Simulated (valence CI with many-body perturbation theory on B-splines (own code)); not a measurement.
**Lv LIV: one-electron terms**

Computed by configuration interaction combined with many-body perturbation theory (CI+MBPT): three valence electrons over a frozen Dirac-Fock core [Kr] 4d10 4f14, radial functions for each j: 11 s, 11 p, 9 d, 7 f, 5 g, 2 h, 1 i, with the one-electron correlation potential Σ1 (screened to all orders), the two-electron term Σ2, the three-electron term Σ3, Breit, model QED; selected single and double excitations, second order for the rest (own B-spline code, finite nucleus).

No measured spectrum was set against this ion. As an estimate, large intervals hold to a few tenths of a per cent, small ones and those within an open d or f shell to about a per cent. The list stops below the first excitations out of the core. The start configuration was taken from a lighter ion of the sequence.

These are the spectroscopic orbitals of the CI (the correlating ones are not listed), shaped by the core and the other valence electrons. h is the expectation value of the core's Dirac-Fock operator, without the valence repulsion; Σ1 is computed up to l = 3 at one energy for each symmetry, that of its lowest orbital but kept below the first core excitation, so for empty shells it is not the orbital's own correlation shift; Breit and QED include the response of the core.

```tsv
Orbital	h (hartree)	Σ1 (cm⁻¹)	Breit (cm⁻¹)	QED (cm⁻¹)	⟨r⟩ (bohr)
5s1/2	-108.96	-29991	33354	22174	0.3937
6s1/2	-67.709	-10756	15472	10544	0.6330
7s1/2	-46.3	-5304	8382	5864	0.9270
8s1/2	-33.68	-3072	5134	3614	1.276
5p1/2	-104.46	-31444	50532	5568	0.3948
6p1/2	-65.374	-11285	23675	2653	0.6405
7p1/2	-44.944	-5643	12780	1499	0.9392
8p1/2	-32.825	-3293	7903	931	1.293
5p3/2	-91.222	-20485	19073	5443	0.4550
6p3/2	-58.801	-8378	9489	2749	0.7142
7p3/2	-41.165	-4438	6600	1601	1.027
8p3/2	-30.448	-2675	4170	1015	1.396
5d3/2	-84.4	-19602	17101	-508	0.4588
6d3/2	-55.174	-8463	8761	-239	0.7281
7d3/2	-39.01	-4614	5171	-134	1.051
5d5/2	-82.218	-17711	11589	317	0.4726
6d5/2	-54.038	-7776	5914	183	0.7445
7d5/2	-38.337	-4263	3584	114	1.071
5f5/2	-74.013	-16996	6962	-917	0.4712
6f5/2	-49.762	-7564	3767	-486	0.7556
5f7/2	-73.377	-15998	3936	-483	0.4764
6f7/2	-49.416	-7075	2012	-251	0.7618
5g7/2	-65.6		2283	-298	0.4573
5g9/2	-65.466		571	-153	0.4593
```

Among the shells of the start configuration 5s2 5p1, Σ1 is largest in size for 5p1/2, where it is 0.14 % of h.

Lowest root of each symmetry, sizes in configuration state functions:

```json
{"J": "1/2", "Parity": "even", "Roots": "2", "Reference": "48", "Variational": "3215", "Second order": "6678", "Change by selected CI (cm⁻¹)": "-4689", "Change by second order (cm⁻¹)": "-1"}
{"J": "3/2", "Parity": "even", "Roots": "1", "Reference": "79", "Variational": "4538", "Second order": "9423", "Change by selected CI (cm⁻¹)": "-2862", "Change by second order (cm⁻¹)": "-3"}
{"J": "1/2", "Parity": "odd", "Roots": "1", "Reference": "47", "Variational": "1680", "Second order": "4323", "Change by selected CI (cm⁻¹)": "-4327", "Change by second order (cm⁻¹)": "-1"}
{"J": "3/2", "Parity": "odd", "Roots": "2", "Reference": "77", "Variational": "4288", "Second order": "9699", "Change by selected CI (cm⁻¹)": "-3695", "Change by second order (cm⁻¹)": "-2"}
```

Run time: the calculation behind this took 90 s of wall time on one thread of Arm Neoverse V1. The host was shared with other jobs.
